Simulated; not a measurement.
Kinetic energies: the exact non-interacting value of the Kohn-Sham orbitals and orbital-free approximations, as 100 (|E| - |E exact|)/|E exact|, negative where the magnitude is too small. Species: K [Ar] 4s1; Cr [Ar] 3d5 4s1; Rg [Rn] 5f14 6d10 7s1; Yb2+ [Xe] 4f14. Calculated with a radial shooting solver on a logarithmic mesh with Libxc functionals: non-relativistic Kohn-Sham, exchange-only LDA, spin-polarised, spherical densities, point nucleus. Every spin shell is full or empty, so the densities are truly spherical. Functionals are evaluated on that one density, not self-consistently.

functional,K,Cr,Rg,Yb2+
exact (hartree),596.711,1040.27,40057.0,13380.3
Thomas-Fermi,-7.00,-6.72,-4.14,-4.89
von Weizsacker,-42.58,-46.65,-68.32,-62.94
TF + vW,+50.42,+46.63,+27.53,+32.17
TF + vW/5,+4.48,+3.95,+2.19,+2.52
LC94,+0.11,-0.04,+0.04,-0.06
APBEK,+0.23,+0.06,+0.05,-0.02
revAPBEK,+0.55,+0.34,+0.17,+0.12
Perdew 92,-0.61,-0.78,-0.62,-0.77
Thakkar,-0.17,-0.40,-0.86,-0.81
Pearson,-1.42,-1.38,-0.74,-0.95
LKT,+28.41,+25.77,+14.07,+16.68
DePristo-Kress,+0.04,-0.11,-0.20,-0.26

Timing: 4 timed runs behind this needed 0.13 to 0.33 s of wall time each, on one thread (processor not recorded).
